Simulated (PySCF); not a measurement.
HI, charge +1, doublet, at a GFN2-xTB geometry (a state made from the parent by changing its charge; the spin is typed, not shown lowest) (core potentials on I); PySCF with HF/def2-TZVP, IEF-PCM(toluene).

Input for PySCF:
```python
from pyscf import gto, scf, solvent

mol = gto.M(
    atom='''
I    -0.000000   -0.000000   -0.030036
H     0.000000    0.000000    1.591929
''',
    basis='def2-tzvp',
    ecp={'I': 'def2-tzvp'},
    charge=1,
    spin=1,
    verbose=4,
)

mf = scf.UHF(mol)
mf = mf.PCM()
mf.with_solvent.method = 'IEF-PCM'
mf.with_solvent.eps = 2.3741
mf.with_solvent.vdw_scale = 1.1
mf.kernel()
mf.analyze()
```

Output, abridged (the spin_pop lines are on meta-Löwdin orthogonalised AOs, whose labels on I are unreliable here: the unpaired electron, listed under 6py, is in an iodine 5p π orbital):

```
PySCF version 2.14.0

[INPUT] verbose = 4
[INPUT] num. atoms = 2
[INPUT] num. electrons = 25
[INPUT] charge = 1
[INPUT] spin (= nelec alpha-beta = 2S) = 1
[INPUT] symmetry False subgroup None
[INPUT] Mole.unit = angstrom
[INPUT] Symbol           X                Y                Z      unit          X                Y                Z       unit  Magmom
[INPUT]  1 I      0.000000000000   0.000000000000  -0.030036000000 AA    0.000000000000   0.000000000000  -0.056759813877 Bohr   0.0
[INPUT]  2 H      0.000000000000   0.000000000000   1.591929000000 AA    0.000000000000   0.000000000000   3.008309819753 Bohr   0.0

nuclear repulsion = 8.15642154608762
number of shells = 20
number of NR pGTOs = 103
number of NR cGTOs = 56
basis = def2-tzvp
ecp = {'I': 'def2-tzvp'}

******** <class 'pyscf.solvent._attach_solvent.PCMUHF'> ********
method = PCMUHF
initial guess = minao
damping factor = 0
level_shift factor = 0
DIIS = <class 'pyscf.scf.diis.CDIIS'>
diis_start_cycle = 1
diis_space = 8
diis_damp = 0
SCF conv_tol = 1e-09
SCF conv_tol_grad = None
SCF max_cycles = 50
direct_scf = True
direct_scf_tol = 1e-13
number electrons alpha = 13  beta = 12
******** <class 'pyscf.solvent.pcm.PCM'> (In testing) ********

WARN: PCM is an experimental feature. It is still in testing.
Features and APIs may be changed in the future.

lebedev_order = 29 (302 grids per sphere)
eps = 2.3741
frozen = False
Set gradient conv threshold to 3.16228e-05
PCM E_diel = -0.157437367106925
Solvent Energy = -0.157437367106925
init E= -254.26055033592

PCM E_diel = -0.0807379867186049
Solvent Energy = -0.0807379867186049
cycle= 1 E= -296.302788679357  delta_E=  -42  |g|= 1.72  |ddm|= 13.5
PCM E_diel = -0.0742918878415436
Solvent Energy = -0.0742918878415436
cycle= 2 E= -296.875666507926  delta_E= -0.573  |g|= 0.676  |ddm|= 2.92
PCM E_diel = -0.0739204232236653
Solvent Energy = -0.0739204232236653
cycle= 3 E= -296.961453423104  delta_E= -0.0858  |g|= 0.0448  |ddm|= 0.648
PCM E_diel = -0.0737101017553087
Solvent Energy = -0.0737101017553087
cycle= 4 E= -296.962315839658  delta_E= -0.000862  |g|= 0.0122  |ddm|= 0.0601
PCM E_diel = -0.0737012769761119
Solvent Energy = -0.0737012769761119
cycle= 5 E= -296.962428510897  delta_E= -0.000113  |g|= 0.00562  |ddm|= 0.0148
PCM E_diel = -0.0736629197775442
Solvent Energy = -0.0736629197775442
cycle= 6 E= -296.96246373756  delta_E= -3.52e-05  |g|= 0.00124  |ddm|= 0.0104
PCM E_diel = -0.0736611002925457
Solvent Energy = -0.0736611002925457
cycle= 7 E= -296.962467105686  delta_E= -3.37e-06  |g|= 0.000575  |ddm|= 0.00334
PCM E_diel = -0.073661242247441
Solvent Energy = -0.073661242247441
cycle= 8 E= -296.962468256673  delta_E= -1.15e-06  |g|= 0.000298  |ddm|= 0.00199
PCM E_diel = -0.0736614180814904
Solvent Energy = -0.0736614180814904
cycle= 9 E= -296.962468684291  delta_E= -4.28e-07  |g|= 8.63e-05  |ddm|= 0.00174
PCM E_diel = -0.0736614279534288
Solvent Energy = -0.0736614279534288
cycle= 10 E= -296.962468711868  delta_E= -2.76e-08  |g|= 2.26e-05  |ddm|= 0.00044
PCM E_diel = -0.0736614596966107
Solvent Energy = -0.0736614596966107
cycle= 11 E= -296.962468713243  delta_E= -1.37e-09  |g|= 5.42e-06  |ddm|= 8.16e-05
PCM E_diel = -0.0736614542328021
Solvent Energy = -0.0736614542328021
cycle= 12 E= -296.962468713309  delta_E= -6.57e-11  |g|= 1.37e-06  |ddm|= 1.74e-05
PCM E_diel = -0.0736614517739695
Solvent Energy = -0.0736614517739695
Extra cycle  E= -296.962468713311  delta_E= -2.79e-12  |g|= 7.01e-07  |ddm|= 2.33e-06
converged SCF energy = -296.962468713311  <S^2> = 0.76134511  2S+1 = 2.0113131
**** SCF Summaries ****
Total Energy =                        -296.962468713311296
Nuclear Repulsion Energy =               8.156421546087616
One-electron Energy =                 -525.798102730487017
Two-electron Energy =                  220.752873922862051
Two-electron Coulomb Energy =          242.021655910612964
DFT Exchange-Correlation Energy =      -21.268781987750913
**** MO energy ****
                             alpha | beta                alpha | beta
MO #1   energy= -7.95241096214415  | -7.94367694059091  occ= 1 | 1
MO #2   energy= -5.81280887189127  | -5.79633021204982  occ= 1 | 1
MO #3   energy= -5.79802442504503  | -5.79000218120851  occ= 1 | 1
MO #4   energy= -5.78889033086071  | -5.78752632123521  occ= 1 | 1
MO #5   energy= -2.50488965241757  | -2.4942619341919   occ= 1 | 1
MO #6   energy= -2.50252696590117  | -2.49250099190615  occ= 1 | 1
MO #7   energy= -2.49260812323158  | -2.48280323885911  occ= 1 | 1
MO #8   energy= -2.48342865432396  | -2.48266884343393  occ= 1 | 1
MO #9   energy= -2.48282837057296  | -2.48004721078464  occ= 1 | 1
MO #10  energy= -1.11773374202207  | -1.03169324497849  occ= 1 | 1
MO #11  energy= -0.682059214693854 | -0.670159681353248 occ= 1 | 1
MO #12  energy= -0.612275833836676 | -0.53435314772474  occ= 1 | 1
MO #13  energy= -0.553876750635826 | -0.184438420623191 occ= 1 | 0
MO #14  energy= -0.0268077942591809 | -0.0156727250007913 occ= 0 | 0
MO #15  energy= 0.14453895990833   | 0.149563309029182  occ= 0 | 0
MO #16  energy= 0.155752263175931  | 0.173963235613017  occ= 0 | 0
MO #17  energy= 0.171090346579356  | 0.189320979388495  occ= 0 | 0
MO #18  energy= 0.182629466022976  | 0.197995835653486  occ= 0 | 0
MO #19  energy= 0.18277934677433   | 0.211736262670056  occ= 0 | 0
MO #20  energy= 0.201264869728131  | 0.234881232322761  occ= 0 | 0
MO #21  energy= 0.207838843124887  | 0.252574022609832  occ= 0 | 0

WARN: Weak orthogonality for localized orbitals 1.9398369346533632e-09

spin_pop of  0 I 4s       -0.00014
spin_pop of  0 I 5s        0.01169
spin_pop of  0 I 6s        0.00029
spin_pop of  0 I 7s       -0.00006
spin_pop of  0 I 8s        0.00009
spin_pop of  0 I 9s        0.00006
spin_pop of  0 I 4px       0.00003
spin_pop of  0 I 4py       0.01474
spin_pop of  0 I 4pz       0.00016
spin_pop of  0 I 5px       0.00229
spin_pop of  0 I 5py       0.00105
spin_pop of  0 I 5pz       0.00002
spin_pop of  0 I 6px       0.00082
spin_pop of  0 I 6py       0.96811
spin_pop of  0 I 6pz      -0.00015
spin_pop of  0 I 7px       0.01935
spin_pop of  0 I 7py       0.00710
spin_pop of  0 I 7pz       0.00100
spin_pop of  0 I 8px       0.00171
spin_pop of  0 I 8py       0.00133
spin_pop of  0 I 8pz       0.00017
spin_pop of  0 I 4dxy     -0.00069
spin_pop of  0 I 4dyz     -0.00245
spin_pop of  0 I 4dz^2    -0.00552
spin_pop of  0 I 4dxz     -0.00519
spin_pop of  0 I 4dx2-y2    0.00068
spin_pop of  0 I 5dxy      0.00043
spin_pop of  0 I 5dyz      0.00112
spin_pop of  0 I 5dz^2     0.00268
spin_pop of  0 I 5dxz      0.00253
spin_pop of  0 I 5dx2-y2   -0.00062
spin_pop of  0 I 6dxy      0.00045
spin_pop of  0 I 6dyz     -0.00109
spin_pop of  0 I 6dz^2     0.00298
spin_pop of  0 I 6dxz      0.00167
spin_pop of  0 I 6dx2-y2   -0.00007
spin_pop of  0 I 4f-3      0.00017
spin_pop of  0 I 4f-2      0.00000
spin_pop of  0 I 4f-1     -0.00003
spin_pop of  0 I 4f+0     -0.00003
spin_pop of  0 I 4f+1      0.00002
spin_pop of  0 I 4f+2      0.00005
spin_pop of  0 I 4f+3      0.00016
spin_pop of  0 I 5f-3      0.00033
spin_pop of  0 I 5f-2      0.00000
spin_pop of  0 I 5f-1     -0.00005
spin_pop of  0 I 5f+0      0.00115
spin_pop of  0 I 5f+1      0.00006
spin_pop of  0 I 5f+2      0.00010
spin_pop of  0 I 5f+3      0.00033
spin_pop of  1 H 1s       -0.03611
spin_pop of  1 H 2s       -0.00074
spin_pop of  1 H 3s        0.00089
spin_pop of  1 H 2px       0.00531
spin_pop of  1 H 2py      -0.00016
spin_pop of  1 H 2pz       0.00198

WARN: Weak orthogonality for localized orbitals 1.9398369346533632e-09

In total            13.00000 | 12.00000

WARN: System has nonzero charge 1; the dipole moment is origin-dependent.
Location of origin: [0. 0. 0.]

Dipole moment(X, Y, Z, Debye):  0.00000,  0.00000,  1.23726
```
